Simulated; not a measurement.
**Cost against result**

Saddle point of C3H9F3NSi, doublet (C₂H₉NSi (CN(C)[SiH3]) + CF₃ ([F][C]([F])[F]) → C₂H₈NSi ([CH2][N]([CH3])[SiH3]) + CHF₃ ([F][CH]([F])[F]); bonds formed: H1–C6; bonds broken: H1–C2), PBE0-D4/def2-TZVP structure:

```xyz
17
angstrom
H 1.0027 0.5885 0.7049
C 1.1343 0.1041 -0.4257
N -0.0970 -0.3502 -0.9386
C -1.0227 0.6931 -1.3234
Si -0.6736 -1.9480 -0.5935
C 0.7143 1.1343 2.1216
F 1.0571 2.4144 2.2220
F 1.3724 0.4342 3.0396
F -0.5938 1.0182 2.3442
H 1.5580 0.9253 -1.0129
H 1.8601 -0.7009 -0.2988
H -0.5453 1.3774 -2.0332
H -1.3675 1.2829 -0.4640
H -1.8986 0.2604 -1.8106
H -1.6694 -2.2970 -1.6385
H -1.3310 -2.0807 0.7386
H 0.5000 -2.8562 -0.6315
```

Barriers are electronic and count from the start structure reached by relaxing down the imaginary mode. Spin–orbit coupling is left out.

Computed with an electronic-structure code (basis: as named in each row); correlated methods freeze the cores; orbitals are unrestricted. B3LYP uses VWN-RPA correlation. Extrapolation: Hartree–Fock as exp(−7.88 √X), correlation as X^−2.97.

Times are rough, for one single point on 4 threads of a shared host (AMD EPYC 7R13), with one NVIDIA H100 (or a share of it) where marked.

The estimate by CCSD(T) at an estimated basis limit (MP2 extrapolated from triple and quadruple zeta, plus CCSD(T) − MP2 in triple zeta) is 0.397 eV.

```
      method       basis   time (s)  barrier (eV)  method less estimate
          HF      STO-3G    under 1         0.852                 0.455
      PBE-D4      STO-3G          1        -0.110                -0.508
       SPW92    def2-SVP          2        -0.193                -0.591
    B3LYP-D4       6-31G          2         0.040                -0.358
      PBE-D4    def2-SVP          3         0.029                -0.369
     BLYP-D4  def2-TZVPP   3 (H100)         0.041                -0.356
     PBE0-D4    def2-SVP          4         0.233                -0.164
       SPW92  def2-TZVPP   4 (H100)        -0.214                -0.611
      PBE-D4  def2-TZVPP   4 (H100)         0.011                -0.386
     PBE0-D4  def2-TZVPP   4 (H100)         0.222                -0.176
    BHLYP-D4  def2-TZVPP   4 (H100)         0.436                 0.039
      B97M-V  def2-TZVPP   5 (H100)         0.215                -0.183
    B3LYP-D4  def2-TZVPP   5 (H100)         0.201                -0.197
   r2SCAN-D4  def2-TZVPP   6 (H100)         0.160                -0.238
  r2SCAN0-D4  def2-TZVPP   6 (H100)         0.325                -0.073
CAM-B3LYP-D4  def2-TZVPP   6 (H100)         0.301                -0.096
     CCSD(T)    def2-SVP   7 (H100)         0.490                 0.092
         MP2  def2-QZVPP   7 (H100)         0.487                 0.089
      B2PLYP  def2-TZVPP   8 (H100)         0.313                -0.085
  RPA on PBE  def2-TZVPP   8 (H100)         0.377                -0.020
    PBE-QIDH  def2-TZVPP   9 (H100)         0.396                -0.001
     wB97M-V  def2-TZVPP  10 (H100)         0.343                -0.054
     wB97X-V  def2-TZVPP  10 (H100)         0.337                -0.061
     wB97M-V    def2-SVP         13         0.349                -0.048
     CCSD(T)  def2-TZVPP  80 (H100)         0.408                 0.010
```

All methods are single points on the PBE0-D4 structures; a negative value means that the method puts the saddle structure below the start.

No T1 diagnostic of these runs exceeds 0.016. ⟨S²⟩ of the unrestricted Hartree–Fock references: 0.75 to 0.78 (a pure state has 0.75).

Radical steps of this kind take place in plasma deposition and etching.

Labels in which every atom is bracketed show which atoms are joined, not bond orders.
